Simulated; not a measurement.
Saddle point of CH₅BClN, closed shell (CH₅BClN ([CH3][NH][BH][Cl]) → CH₄BN ([BH][N][CH3]) + HCl; bonds formed: Cl2–H5; bonds broken: B1–Cl2, N3–H5), PBE0-D4/def2-TZVP structure:

B1  (-1.043, -0.682, 0.616)
Cl2  (-2.539, 0.721, -0.857)
N3  (-0.057, -0.074, 0.070)
C4  (1.342, 0.153, -0.075)
H5  (-1.044, 0.557, -0.610)
H6  (-1.809, -1.336, 1.219)
H7  (1.579, 1.195, 0.151)
H8  (1.651, -0.045, -1.104)
H9  (1.921, -0.489, 0.591)
(Å)

Energies are electronic, without zero-point energy. Barriers and step energies count from the start structure reached by relaxing down the imaginary mode; all methods use the PBE0-D4 structures, on which another method's saddle can fall below an end. Program: an electronic-structure code. Basis: def2-TZVPP, with def2-QZVPP for the basis limit. Cores are frozen in the correlated methods. B3LYP uses VWN-RPA correlation. Extrapolation: Hartree–Fock as exp(−7.88 √X), correlation as X^−2.97.

```json
{"method": "SPW92", "barrier (kcal/mol)": "61.59", "step energy (kcal/mol)": "51.87"}
{"method": "PBE-D4", "barrier (kcal/mol)": "61.81", "step energy (kcal/mol)": "47.65"}
{"method": "BLYP-D4", "barrier (kcal/mol)": "60.24", "step energy (kcal/mol)": "42.93"}
{"method": "r2SCAN-D4", "barrier (kcal/mol)": "65.17", "step energy (kcal/mol)": "49.89"}
{"method": "B97M-V", "barrier (kcal/mol)": "68.67", "step energy (kcal/mol)": "49.67"}
{"method": "PBE0-D4", "barrier (kcal/mol)": "67.12", "step energy (kcal/mol)": "51.27"}
{"method": "B3LYP-D4", "barrier (kcal/mol)": "64.93", "step energy (kcal/mol)": "46.46"}
{"method": "r2SCAN0-D4", "barrier (kcal/mol)": "?", "step energy (kcal/mol)": "52.35"}
{"method": "BHLYP-D4", "barrier (kcal/mol)": "?", "step energy (kcal/mol)": "50.57"}
{"method": "CAM-B3LYP-D4", "barrier (kcal/mol)": "67.81", "step energy (kcal/mol)": "48.42"}
{"method": "wB97X-V", "barrier (kcal/mol)": "69.95", "step energy (kcal/mol)": "51.07"}
{"method": "wB97M-V", "barrier (kcal/mol)": "68.02", "step energy (kcal/mol)": "49.26"}
{"method": "B2PLYP", "barrier (kcal/mol)": "66.79", "step energy (kcal/mol)": "46.76"}
{"method": "PBE-QIDH", "barrier (kcal/mol)": "70.30", "step energy (kcal/mol)": "52.13"}
{"method": "RPA on PBE", "barrier (kcal/mol)": "69.15", "step energy (kcal/mol)": "47.23"}
{"method": "HF", "barrier (kcal/mol)": "?", "step energy (kcal/mol)": "51.80"}
{"method": "MP2", "barrier (kcal/mol)": "68.08", "step energy (kcal/mol)": "47.19"}
{"method": "CCSD", "barrier (kcal/mol)": "71.67", "step energy (kcal/mol)": "48.73"}
{"method": "CCSD(T)", "barrier (kcal/mol)": "69.50", "step energy (kcal/mol)": "47.80"}
```

Question: Fill in the withheld barriers. (To be estimated.)

Answer: By the calculation: BHLYP-D4 70.92; HF 77.41; r2SCAN0-D4 68.79 kcal/mol. Each is the energy of the saddle less that of the start structure, by the same method.

For comparison, the barrier by CCSD(T) at an estimated basis limit (MP2 extrapolated from triple and quadruple zeta, plus CCSD(T) − MP2 in triple zeta) is 68.31 kcal/mol.

The T1 diagnostic stays at or below 0.015.

Labels in which every atom is bracketed show which atoms are joined, not bond orders.

For scale, one of the runs: CCSD(T)/def2-TZVPP, 205 basis functions, launched by `dft run in.yaml --threads 4 --pin off --events-out ev --progress --plain --max-ram 9574MiB`. Time: 54 s of wall clock on 4 CPU threads of an Intel Xeon; the host was shared. Peak host memory: 2.7 GiB.
